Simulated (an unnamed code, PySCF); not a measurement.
Isomers of C2H5NSi. Gas-phase values, no solvent. One relaxed conformer stands for each flexible species; it need not be the lowest. Strings in code marks are SMILES.

Quantity: vertical ionisation energy (energy after one electron is removed minus that of the parent at the parent's geometry), in eV. The restricted reference of `C[SiH]=C=N` is unstable towards unrestricted orbitals.

Level 1: frozen-core CCSD(T)/cc-pVTZ // B3LYP-D3(BJ)/def2-TZVP (unnamed code)
Level 2: B3LYP-D3(BJ)/def2-TZVP (PySCF)
Level 3: PBE-D3(BJ)/def2-TZVP // B3LYP-D3(BJ)/def2-TZVP (PySCF)
Level 4: minus the HOMO energy of B3LYP-D3(BJ)/def2-TZVP (PySCF)

| species | level 2 | level 3 | level 4 |
|---|---|---|---|
| `NC#C[SiH3]` | 8.75 | 8.58 | 6.40 |
| `C[SiH]=C=N` | 7.72 | 7.66 | 5.50 |
| `C#C[SiH2]N` | 9.74 | 9.49 | 7.39 |
| `CN=C=[SiH2]` | 7.56 | 7.50 | 5.34 |
| `C1=[SiH]CN1` | 7.50 | 7.50 | 5.29 |

Q: What does level 1 give for each?

A: 
- `NC#C[SiH3]`: 8.91
- `C[SiH]=C=N`: 7.64
- `C#C[SiH2]N`: 10.04
- `CN=C=[SiH2]`: 7.41
- `C1=[SiH]CN1`: 7.37
